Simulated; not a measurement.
Program: an electronic-structure code.

Input file:

```yaml
crystal:
  lattice:
    - [5.048742, 0.0, 0.0]
    - [0.0, 10.097485, 0.0]
    - [0.0, 0.0, 17.1647]
  atoms:
    - { symbol: H, position: [0.4277868, 0.0, 0.0582591] }
    - { symbol: H, position: [0.0722132, 0.0, 0.0582591] }
    - { symbol: H, position: [0.9277868, 0.0, 0.0582591] }
    - { symbol: H, position: [0.5722132, 0.0, 0.0582591] }
    - { symbol: H, position: [0.4277868, 0.25, 0.0582591] }
    - { symbol: H, position: [0.0722132, 0.25, 0.0582591] }
    - { symbol: H, position: [0.9277868, 0.25, 0.0582591] }
    - { symbol: H, position: [0.5722132, 0.25, 0.0582591] }
    - { symbol: H, position: [0.4277868, 0.5, 0.0582591] }
    - { symbol: H, position: [0.0722132, 0.5, 0.0582591] }
    - { symbol: H, position: [0.9277868, 0.5, 0.0582591] }
    - { symbol: H, position: [0.5722132, 0.5, 0.0582591] }
    - { symbol: H, position: [0.4277868, 0.75, 0.0582591] }
    - { symbol: H, position: [0.0722132, 0.75, 0.0582591] }
    - { symbol: H, position: [0.9277868, 0.75, 0.0582591] }
    - { symbol: H, position: [0.5722132, 0.75, 0.0582591] }
    - { symbol: C, position: [0.25, 0.0, 0.0952362] }
    - { symbol: C, position: [0.75, 0.0, 0.0952362] }
    - { symbol: C, position: [0.25, 0.25, 0.0952362] }
    - { symbol: C, position: [0.75, 0.25, 0.0952362] }
    - { symbol: C, position: [0.25, 0.5, 0.0952362] }
    - { symbol: C, position: [0.75, 0.5, 0.0952362] }
    - { symbol: C, position: [0.25, 0.75, 0.0952362] }
    - { symbol: C, position: [0.75, 0.75, 0.0952362] }
    - { symbol: C, position: [0.25, 0.125, 0.1472324] }
    - { symbol: C, position: [0.75, 0.125, 0.1472324] }
    - { symbol: C, position: [0.25, 0.375, 0.1472324] }
    - { symbol: C, position: [0.75, 0.375, 0.1472324] }
    - { symbol: C, position: [0.25, 0.625, 0.1472324] }
    - { symbol: C, position: [0.75, 0.625, 0.1472324] }
    - { symbol: C, position: [0.25, 0.875, 0.1472324] }
    - { symbol: C, position: [0.75, 0.875, 0.1472324] }
    - { symbol: C, position: [0.00382201, 0.12435452, 0.19366776] }
    - { symbol: C, position: [0.49616288, 0.12435321, 0.19365905] }
    - { symbol: C, position: [-0.00079836, 0.3749871, 0.2029545] }
    - { symbol: C, position: [0.50076659, 0.37498188, 0.20295455] }
    - { symbol: C, position: [0.00359295, 0.62603781, 0.19364112] }
    - { symbol: C, position: [0.49639656, 0.62604808, 0.19364696] }
    - { symbol: C, position: [0.00061849, 0.87489426, 0.20383544] }
    - { symbol: C, position: [0.4993434, 0.87491778, 0.20383591] }
    - { symbol: C, position: [0.00182607, 0.00897308, 0.25212321] }
    - { symbol: C, position: [0.49809125, 0.00898992, 0.25210723] }
    - { symbol: C, position: [0.00298579, 0.24360976, 0.25185363] }
    - { symbol: C, position: [0.4969958, 0.24361298, 0.25185207] }
    - { symbol: C, position: [0.00300853, 0.50627083, 0.25192397] }
    - { symbol: C, position: [0.49699156, 0.50626708, 0.25193331] }
    - { symbol: C, position: [0.00236156, 0.7410616, 0.25216181] }
    - { symbol: C, position: [0.49764587, 0.74107469, 0.25217675] }
    - { symbol: C, position: [0.24992096, 0.04970033, 0.29897705] }
    - { symbol: C, position: [0.74995905, 0.05734859, 0.29048257] }
    - { symbol: C, position: [0.24998949, 0.20638235, 0.29310347] }
    - { symbol: C, position: [0.74996514, 0.19383998, 0.28947536] }
    - { symbol: C, position: [0.24999317, 0.54466209, 0.29213616] }
    - { symbol: C, position: [0.75001697, 0.55651656, 0.2898212] }
    - { symbol: C, position: [0.25000827, 0.70187481, 0.29950234] }
    - { symbol: C, position: [0.75001766, 0.69326153, 0.29024123] }
    - { symbol: Cl, position: [1.25030665, 0.98812936, 0.39588144] }
    - { symbol: H, position: [1.24986753, 0.74149249, 0.35893675] }
basis:
  ecutwfc: 420.0
kpoints:
  mp_grid: { grid: [2, 1, 1] }
hamiltonian:
  xc: lda
  pseudopotentials: { kind: paw, paw: { folder: soft_1 } }
scf:
  occupations: { method: gaussian, width: 0.02 }
  lower_state_search: "off"
  max_iter: 98
neb:
  images: 0
  f_tol: 0.05
  max_iterations: 8
  order_check: false
  constraints:
    - { sites: [0, 1, 2, 3, 4, 5, 6, 7, 8, 9, 10, 11, 12, 13, 14, 15, 16, 17, 18, 19, 20, 21, 22, 23, 24, 25, 26, 27, 28, 29, 30, 31] }
  final_atoms:
    - { symbol: H, position: [0.42778688, 0.0, 0.0582591] }
    - { symbol: H, position: [0.07221316, 0.0, 0.0582591] }
    - { symbol: H, position: [0.92778692, 0.0, 0.0582591] }
    - { symbol: H, position: [0.5722132, 0.0, 0.0582591] }
    - { symbol: H, position: [0.42778688, 0.25, 0.0582591] }
    - { symbol: H, position: [0.07221316, 0.25, 0.0582591] }
    - { symbol: H, position: [0.92778692, 0.25, 0.0582591] }
    - { symbol: H, position: [0.5722132, 0.25, 0.0582591] }
    - { symbol: H, position: [0.42778688, 0.49999999, 0.0582591] }
    - { symbol: H, position: [0.07221316, 0.49999999, 0.0582591] }
    - { symbol: H, position: [0.92778692, 0.49999999, 0.0582591] }
    - { symbol: H, position: [0.5722132, 0.49999999, 0.0582591] }
    - { symbol: H, position: [0.42778688, 0.74999999, 0.0582591] }
    - { symbol: H, position: [0.07221316, 0.74999999, 0.0582591] }
    - { symbol: H, position: [0.92778692, 0.74999999, 0.0582591] }
    - { symbol: H, position: [0.5722132, 0.74999999, 0.0582591] }
    - { symbol: C, position: [0.25000002, 0.0, 0.09523615] }
    - { symbol: C, position: [0.75000006, 0.0, 0.09523615] }
    - { symbol: C, position: [0.25000002, 0.25, 0.09523615] }
    - { symbol: C, position: [0.75000006, 0.25, 0.09523615] }
    - { symbol: C, position: [0.25000002, 0.49999999, 0.09523615] }
    - { symbol: C, position: [0.75000006, 0.49999999, 0.09523615] }
    - { symbol: C, position: [0.25000002, 0.74999999, 0.09523615] }
    - { symbol: C, position: [0.75000006, 0.74999999, 0.09523615] }
    - { symbol: C, position: [0.25000002, 0.125, 0.1472324] }
    - { symbol: C, position: [0.75000006, 0.125, 0.1472324] }
    - { symbol: C, position: [0.25000002, 0.37499999, 0.1472324] }
    - { symbol: C, position: [0.75000006, 0.37499999, 0.1472324] }
    - { symbol: C, position: [0.25000002, 0.62499999, 0.1472324] }
    - { symbol: C, position: [0.75000006, 0.62499999, 0.1472324] }
    - { symbol: C, position: [0.25000002, 0.87499999, 0.1472324] }
    - { symbol: C, position: [0.75000006, 0.87499999, 0.1472324] }
    - { symbol: C, position: [-3.261e-05, 0.1245649, 0.19308789] }
    - { symbol: C, position: [0.50000112, 0.12504951, 0.19308348] }
    - { symbol: C, position: [-0.00026708, 0.37328125, 0.20421508] }
    - { symbol: C, position: [0.49999594, 0.37494052, 0.20281784] }
    - { symbol: C, position: [-0.00010523, 0.62712995, 0.19540199] }
    - { symbol: C, position: [0.50031836, 0.62693513, 0.19275868] }
    - { symbol: C, position: [-0.00015063, 0.87518414, 0.20359177] }
    - { symbol: C, position: [0.50019746, 0.8751784, 0.20336708] }
    - { symbol: C, position: [-0.00010075, 0.00844541, 0.25243269] }
    - { symbol: C, position: [0.50005068, 0.0086032, 0.25234761] }
    - { symbol: C, position: [-0.00012438, 0.24027298, 0.25222409] }
    - { symbol: C, position: [0.50002142, 0.241512, 0.25232065] }
    - { symbol: C, position: [-0.00095448, 0.50143173, 0.25679343] }
    - { symbol: C, position: [0.49945659, 0.50805661, 0.24918536] }
    - { symbol: C, position: [0.00088931, 0.74261665, 0.25144435] }
    - { symbol: C, position: [0.49927494, 0.74187114, 0.25013299] }
    - { symbol: C, position: [0.25015678, 0.05666464, 0.29138894] }
    - { symbol: C, position: [0.74980305, 0.0567103, 0.29128819] }
    - { symbol: C, position: [0.25005294, 0.19301766, 0.29123129] }
    - { symbol: C, position: [0.74986084, 0.19302859, 0.29137597] }
    - { symbol: C, position: [0.25051385, 0.54829332, 0.28991586] }
    - { symbol: C, position: [0.74745336, 0.54759593, 0.29187375] }
    - { symbol: C, position: [0.25060432, 0.70365945, 0.2970334] }
    - { symbol: C, position: [0.74929539, 0.70253263, 0.29666013] }
    - { symbol: Cl, position: [0.74806937, 0.77162703, 0.39248384] }
    - { symbol: H, position: [0.25483381, 0.74295569, 0.35691387] }
```

Command:

```bash
$ dft run input.yaml --threads 2 --pin off --max-ram 5120MiB --backend cpu --events-out ev --progress --plain --runs-dir out
```

Task: What happens when this is run?

Result: The input was rejected before any iteration.

```
Error: invalid value for `neb.images`: must be ≥ 1; got 0
```

Cost: the LDA path search behind this (58 atoms in its input) lasted 0.02 s of wall time on 2 threads of Arm Neoverse V2. The host was shared with other jobs. The program was a development build.
